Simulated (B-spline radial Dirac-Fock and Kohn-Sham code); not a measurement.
**3p3/2 emission of Cm³⁺**

System: curium as Cm³⁺, configuration [Rn] 5f7, inside a Watson sphere of charge -3 and radius 2.7 Å (a model of the Madelung potential; inside it an electron's potential energy is raised by 16.0 eV).

The run's input, task.json:

```json
{"items": [{
  "Z": 96,
  "q": 3,
  "cfg": [[1, 0, 2], [2, 0, 2], [2, 1, 6], [3, 0, 2], [3, 1, 6], [3, 2, 10], [4, 0, 2], [4, 1, 6], [4, 2, 10], [4, 3, 14], [5, 0, 2], [5, 1, 6], [5, 2, 10], [5, 3, 7], [6, 0, 2], [6, 1, 6]],
  "A": 247,
  "rrms": 5.8153,
  "watson": [-3, 2.7],
  "do": ["binding", "quiet", "decay"],
  "holes": ["K", "L1", "L2", "L3", "M1", "M2", "M3", "M4", "M5", "N1", "N2", "N3", "N4", "N5", "N6", "N7"]
}]}
```

Launch: `python xray_run.py task.json out`

Calculated with a radial B-spline solver, using independent-particle rates on relativistic LDA orbitals of the hole state (multipoles up to L = 3, Coulomb Auger matrix elements, transition energies from Dirac-Fock).

```
 line  multipole  energy (eV)  width (meV)  share (%)
M3-M4         E1        619.8        0.176     0.0971
M3-M5         E1        834.8         4.15       2.29
M3-N1         E1       3155.3         28.2       15.6
M3-N2         E2       3337.9        0.101     0.0559
M3-N3         E2       3633.4       0.0859     0.0474
M3-N4         E1       3922.5         13.2       7.30
   Mγ         E1       3976.1         98.2       54.2
M3-N6         E2       4358.6        0.263      0.145
M3-N7         E2       4372.5         1.57      0.864
M3-O1         E1       4457.5         7.40       4.08
M3-O4         E1       4717.6         3.04       1.68
M3-O5         E1       4728.6         23.1       12.7
M3-P1         E1       4792.3         1.55      0.853
M3-O7         E2       4846.8       0.0682     0.0376
```

The listed lines hold 100.0 % of the radiative rate. The radiative width is 0.181 eV in the length form and 0.180 eV in the velocity form; the two differ because the transition energies are not eigenvalue differences of the potential that gave the orbitals.
